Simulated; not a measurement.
Species: GaF, charge 0, singlet. GaF (SMILES [F][Ga]).
B3LYP-D3(BJ)/def2-TZVP minimum from the program:
```xyz
2

Ga     0.0000     0.0000    -0.4051
F      0.0000     0.0000     1.3954
```

Property: atomisation energy (electronic, to ground-state atoms), in kcal/mol. Radicals and triplets start from unrestricted determinants; spin-orbit coupling is neglected. Cores are frozen in correlated methods (noble-gas shells, and filled d and f shells in the p block). No relativity. CBS(X,Y): correlation extrapolated as X^-3, Hartree-Fock from the larger set (Q,5: extrapolated as (X+1)exp(-9√X)). A bracket is a step between two methods taken in the basis named. Double hybrids freeze cores in their MP2 part. For partners of very few electrons the exact lower level stands in for a higher one.

CCSD(T)/CBS(cc-pVQZ,cc-pV5Z) + [CCSDT(Q) - CCSD(T)]/cc-pVQZ + [CCSDTQ - CCSDT(Q)]/cc-pVDZ gives 143.2 kcal/mol.

Question: How far off this value is PBE/def2-TZVPD, in which direction, and which of these levels come nearer: r2SCAN/def2-TZVPD, B3LYP/def2-TZVPD, PBE0/def2-TZVPD, wB97M-V/def2-TZVPD, B2PLYP/def2-TZVPD, CCSD(T)/CBS(cc-pVQZ,cc-pV5Z)?

Answer: PBE gives 145.6 kcal/mol, 2.4 kcal/mol above it. Differences of the others: r2SCAN/def2-TZVPD -1.9; B3LYP/def2-TZVPD -3.5; PBE0/def2-TZVPD -5.6; wB97M-V/def2-TZVPD -1.9; B2PLYP/def2-TZVPD -1.7; CCSD(T)/CBS(cc-pVQZ,cc-pV5Z) 0.1 kcal/mol. Nearer than PBE: r2SCAN/def2-TZVPD, wB97M-V/def2-TZVPD, B2PLYP/def2-TZVPD, CCSD(T)/CBS(cc-pVQZ,cc-pV5Z).
